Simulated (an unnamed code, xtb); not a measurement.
## Ranking isomers of C3H2B

6 gas-phase structures of C3H2B, found in a search over its isomers (lower ones may exist). Each was relaxed with GFN2-xTB; where two conformers were screened, the lower at r2SCAN-D4/def2-SVP is listed:

A. `[CH]=BC#C`, a doublet
B. `[B]=C=C=C`, a doublet
C. `[C]=C1B[CH]1`, a doublet
D. a doublet given by its coordinates
E. `B=C=C=[CH]`, a doublet
F. `[B]=CC#C`, a doublet

D (Å):

```yaml
atoms:
  - { symbol: C, position_ang: [-0.1960, -1.0204, -1.8550] }
  - { symbol: C, position_ang: [0.3705, 2.3782, 0.1937] }
  - { symbol: C, position_ang: [0.3266, 1.3894, -0.5024] }
  - { symbol: B, position_ang: [0.1291, 0.1621, -1.2817] }
  - { symbol: H, position_ang: [-0.4951, -1.9398, -2.2841] }
  - { symbol: H, position_ang: [0.4054, 3.2272, 0.8132] }
```

Close contacts (Å): C1–B4 1.35, C2–C3 1.21, C3–B4 1.47, C1–H5 1.06, C2–H6 1.05.

Which do you expect lowest at r2SCAN-D4/def2-SVP, and how would the others follow?

Calculated order at r2SCAN-D4/def2-SVP: E (0.000), A (0.176), D (0.212), B (0.764), C (1.013), F (1.369) eV. Less than 1 kcal/mol parts A and D, so the order within that pair means little.

Energies above the lowest of each column, in eV; the last columns are at PBE-D3(BJ)/def2-SVP geometries and were run for some of them only (a dash: not run or not comparable):

| structure | GFN2-xTB | HF/STO-3G | r2SCAN-D4/def2-SVP | PBE-D3(BJ)/def2-SVP | CCSD(T)/def2-SVP |
| --- | --- | --- | --- | --- | --- |
| E | 0.000 | 0.000 | 0.000 | 0.000 | 0.039 |
| A | 0.844 | 0.255 | 0.176 | 0.244 | 0.000 |
| D | 0.871 | 0.292 | 0.212 | relaxes to A | – |
| B | 1.387 | 1.073 | 0.764 | 0.852 | – |
| C | 1.548 | 1.068 | 1.013 | – | – |
| F | 1.678 | 1.270 | 1.369 | – | – |

CCSD(T)/def2-SVP has A and E within 1 kcal/mol of each other at the bottom, and every level picks one of them. CCSD(T)/def2-SVP orders those it was run on as A (0.000), E (0.039) eV. Less than 1 kcal/mol parts A and E, so the order within that pair means little. Some further structures that were screened fall inside this span and aren't listed. Frequencies (PBE-D3(BJ)/def2-SVP) were run for A, E alone. Open shells are spin-unrestricted, some with notable spin contamination. Large T1 diagnostics make some coupled-cluster values less sure.

Over these structures GFN2-xTB departs from r2SCAN-D4/def2-SVP by 0.207 eV on average once a common shift is removed. The r2SCAN-D4/def2-SVP energy: about 3.2 s on a shared host (unnamed code).

Hardware used for the timed runs behind this: one thread of AMD EPYC 9R45 (Zen 5). The machines were shared with other jobs.
